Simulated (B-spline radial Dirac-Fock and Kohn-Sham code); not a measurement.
# Scattering functions of Cm³⁺

System: curium as Cm³⁺, [Rn] 5f6 7s1 (not the ground configuration).

Level of theory: Dirac-Fock orbitals of the configuration average with a finite nucleus; a B-spline atomic structure program. f₀ is the Fourier transform of the spherical electron density, S the Waller-Hartree incoherent function, and s = sin θ/λ. The electron scattering factor follows from the Mott-Bethe formula f_e = 0.023934 Å⁻¹·(Z − f₀)/s².

```
s (Å⁻¹)      f₀       S  f_e (Å)
      0  93.000   0.000        –
   0.04  92.337   0.768   54.799
   0.05  91.973   1.169   38.549
   0.06  91.538   1.633   29.662
   0.08  90.474   2.704   20.665
    0.1  89.187   3.892   16.305
   0.12  87.724   5.135   13.755
   0.15  85.293   7.015   11.390
   0.19  81.796   9.462    9.417
   0.24  77.303  12.356    7.769
    0.3  72.062  15.614    6.366
   0.37  66.451  19.197    5.166
   0.47  59.595  23.790    3.944
   0.58  53.430  28.179    3.029
   0.73  46.631  33.584    2.217
   0.91  40.152  39.359    1.614
   1.14  33.736  45.632    1.147
   1.42  27.663  51.507    0.811
   1.78  21.687  57.127    0.561
   2.22  16.918  62.765    0.384
   2.77  13.764  68.659    0.257
   3.47  11.271  74.218    0.168
   4.34   8.547  78.678    0.111
```

f₀ starts at the number of electrons, 93, and has fallen to half at s ≈ 0.73 Å⁻¹. The sum of ⟨r²⟩ over the electrons is 57.23 bohr². For an ion f_e diverges as s goes to zero, because of the net charge.

Values without a named source are computed, but for edge energies of neutral atoms, which are taken from tables.
